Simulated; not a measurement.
Reaction (substitution at a C–Si bond): `C[Si@@H]1N[C@H]1F` + `[OH][Ta]([OH])([OH])([F])[F]` → `C[O][Ta]([OH])([OH])([F])[F]` + `FC1N[SiH2]1`

Calculated with an electronic-structure code (gas phase, PBE0-D4/def2-TZVP geometries, no zero-point term in ΔE). CCSD(T)/CBS is the MP2 limit (def2-TZVPP, def2-QZVPP) plus CCSD(T) − MP2 in def2-TZVPP, frozen cores. Elements past krypton have def2 core potentials. For Ta outer-core shells are correlated without core-valence functions, which leaves a few kJ/mol of doubt a bond. One conformer a species, not always the lowest.

| species | MP2/CBS(def2) energy (Eh) |
| --- | --- |
| `C[Si@@H]1N[C@H]1F` | -523.18844 |
| `[OH][Ta]([OH])([OH])([F])[F]` | -484.05329 |
| `C[O][Ta]([OH])([OH])([F])[F]` | -523.28125 |
| `FC1N[SiH2]1` | -483.92562 |

Q: Work out ΔE.

A: ΔE = (-523.28125) + (-483.92562) − (-523.18844) − (-484.05329) = 0.03486 Eh = +91.5 kJ/mol. CCSD(T)/CBS gives +85.8 kJ/mol.

Largest T1 diagnostic among the species: 0.018.

In def2-TZVPP, CCSD(T) changes the Hartree–Fock value by +5.9 kJ/mol (the triples alone add −0.7 kJ/mol) and MP2 changes it by +11.6 kJ/mol. From PBE to PBE0 (25 % exact exchange), in def2-TZVPP and without D4, ΔE moves by +4.1 kJ/mol.

Wall times of runs on species here: PBE0-D4/def2-TZVP vibrational analysis (2 runs), 78 to 98 s each. They ran on 2 to 4 threads of Arm Neoverse V1 or Intel Xeon Platinum 8581C. Shared hosts; development build.
